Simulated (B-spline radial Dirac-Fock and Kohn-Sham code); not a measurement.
**Form factor and incoherent scattering function of Sm³⁺**

System: the Sm³⁺ ion in the configuration 1s2 2s2 2p6 3s2 3p6 3d10 4s2 4p6 4d10 4f5 5s2 5p6, inside a Watson sphere of charge -3 and radius 1.8 Å (a model of the Madelung potential; inside it an electron's potential energy is raised by 24.0 eV).

The run's input, task.json:

```json
{"items": [{
  "Z": 62,
  "q": 3,
  "cfg": [[1, 0, 2], [2, 0, 2], [2, 1, 6], [3, 0, 2], [3, 1, 6], [3, 2, 10], [4, 0, 2], [4, 1, 6], [4, 2, 10], [4, 3, 5], [5, 0, 2], [5, 1, 6]],
  "A": 152,
  "rrms": 5.0819,
  "watson": [-3, 1.8],
  "do": ["scatter"],
  "s": [0.0, 0.05, 0.1, 0.15, 0.2, 0.25, 0.3, 0.35, 0.4, 0.45, 0.5, 0.6, 0.7, 0.8, 0.9, 1.0, 1.1, 1.2, 1.4, 1.6, 1.8, 2.0, 2.5, 3.0, 3.5, 4.0, 5.0, 6.0],
  "pz": [0, 0.1, 0.2, 0.3, 0.4, 0.5, 0.6, 0.8, 1.0, 1.2, 1.4, 1.6, 1.8, 2.0, 2.5, 3.0, 4.0, 5.0, 7.0, 10.0, 15.0, 20.0, 30.0, 40.0, 60.0, 100.0],
  "hv_scatter": [1000, 8047.8, 10000, 17479.3, 20000, 50000, 100000, 500000]
}]}
```

Run with: `python xray_run.py task.json out`

Calculated with an atomic code on a B-spline grid, using relativistic Hartree-Fock (Dirac-Fock) wave functions, averaged over the configuration. f₀ is the Fourier transform of the spherical electron density, S the Waller-Hartree incoherent function, and s = sin θ/λ.

```csv
s (Å⁻¹),f₀,S
0,59.000,0.000
0.05,58.342,0.696
0.1,56.489,2.515
0.15,53.759,4.887
0.2,50.548,7.353
0.25,47.215,9.722
0.3,44.012,11.960
0.35,41.072,14.052
0.4,38.428,15.971
0.45,36.062,17.704
0.5,33.928,19.267
0.6,30.199,22.031
0.7,27.022,24.513
0.8,24.320,26.819
0.9,22.069,28.978
1,20.232,30.996
1.1,18.746,32.869
1.2,17.532,34.588
1.4,15.614,37.532
1.6,14.010,39.875
1.8,12.506,41.763
2,11.074,43.343
2.5,8.102,46.467
3,6.267,48.821
3.5,5.275,50.647
4,4.671,52.091
5,3.725,54.181
6,2.873,55.532
```

f₀ starts at the number of electrons, 59, and has fallen to half at s ≈ 0.62 Å⁻¹. The sum of ⟨r²⟩ over the electrons is 36.30 bohr².
